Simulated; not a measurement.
One start relaxed at several levels (unnamed code in def2-TZVP; the program runs unrestricted): [H11Si5]+, multiplicity 3.

```xyz
16

Si    -1.1151    -0.0286     2.0119
Si     0.0064    -0.0139    -0.0319
Si    -0.0262     2.2910    -0.7199
Si    -1.2101    -1.4049    -1.5184
Si     2.2297    -0.8443     0.5095
H     -0.8048     0.6566     3.2920
H     -2.3763    -0.6900     2.4422
H      0.6345     3.1353     0.2994
H      0.6740     2.4056    -1.9766
H     -1.4658     2.6584    -0.8273
H     -0.4828    -1.6280    -2.7162
H     -1.4920    -2.7259    -0.8735
H     -2.5102    -0.7811    -1.8253
H      2.3925    -0.9029     1.9904
H      2.3422    -2.1776    -0.0022
H      3.2039     0.0504    -0.0541
```
Charge +1, spin multiplicity 3.

Bonds are judged by distance (1.2 times the sum of covalent radii, 1.32 for bridging hydrogen, 1.5 where pieces are held stiffly; atoms across a flat four-ring of two O, N, S or halogen bridges, and doubly bridged s-block atoms, are not joined).

The multiplicity alone is fixed; the levels may sit in different spatial states.

| level | first stationary point | lowering from it (kcal/mol) | final structure | point group | Si–Si bonds (Å) | Si–H bonds (Å) | lowest mode (cm⁻¹) | rough cost (core-s, shared machine) |
|---|---|---|---|---|---|---|---|---|
| PBE | minimum | 0.0 | same bonds | C1 | 2.365 to 2.438 | 1.487 to 1.500 | 24 | 3000 |
| r2SCAN | minimum | 0.0 | same bonds | C1 | 2.351 to 2.436 | 1.477 to 1.487 | 32 | 5000 |
| B3LYP (VWN5) | minimum | 0.0 | same bonds | C1 | 2.364 to 2.486 | 1.472 to 1.484 | 30 | 3000 |
| PBE0 | minimum | 0.0 | same bonds | C1 | 2.340 to 2.459 | 1.476 to 1.489 | 34 | 3000 |

PBE, B3LYP (VWN5): At this level the state lies 51.9 kcal/mol above the end found at multiplicity 1.
PBE, B3LYP (VWN5), PBE0: At the end point <S²> = 2.01.
r2SCAN: At this level the state lies 50.0 kcal/mol above the end found at multiplicity 1. That singlet rearranged as it relaxed, forming a new Si–Si bond and a Si–H–Si bridge, so the gap is between two different isomers and includes the energy of the rearrangement.
r2SCAN: At the end point <S²> = 2.02.
PBE0: At this level the state lies 53.9 kcal/mol above the end found at multiplicity 1.
